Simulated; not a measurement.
Results of a calculation; reference values are marked as such.
Fr II, configuration [Rn]. Level of theory: scalar-relativistic Kohn-Sham, LDA (Slater exchange, VWN5 correlation), spin-polarised, spherical densities, finite nucleus; Fermi nuclear charge, rms radius 5.6951 fm (a radial shooting solver on a logarithmic mesh with Libxc functionals).

Unscreened Slater integrals over Kohn-Sham orbitals (eV). They are taken over the spin-up orbitals. Empty in this configuration: 7s.

integral     value
F0(6p,6p)   10.980
F2(6p,6p)   5.9533
F0(6p,6s)   12.140
G1(6p,6s)   7.4629
F0(6p,5d)   13.537
F2(6p,5d)   4.3085
G1(6p,5d)   1.4006
G3(6p,5d)   1.2731
F0(6p,5p)   13.848
F2(6p,5p)   3.5181
G0(6p,5p)  0.59110
G2(6p,5p)  0.80700
F0(6p,7s)   6.5423
G1(6p,7s)  0.75679
F0(6s,6s)   13.939
F0(6s,5d)   16.491
G2(6s,5d)   3.0579
F0(6s,5p)   17.042
G1(6s,5p)   1.4046
F0(6s,7s)   6.7292
G0(6s,7s)  0.29903
F0(5d,5d)   23.678
F2(5d,5d)   12.509
F4(5d,5d)   8.4568
F0(5d,5p)   25.828
F2(5d,5p)   13.350
G1(5d,5p)   16.515
G3(5d,5p)   10.363
F0(5d,7s)   7.0077
G2(5d,7s)  0.26792
F0(5p,5p)   28.837
F2(5p,5p)   15.563
F0(5p,7s)   7.0754
G1(5p,7s)  0.15413
F0(7s,7s)   5.3706

Run time: the calculation behind this took 0.41 s (wall time) on one thread (processor not recorded).
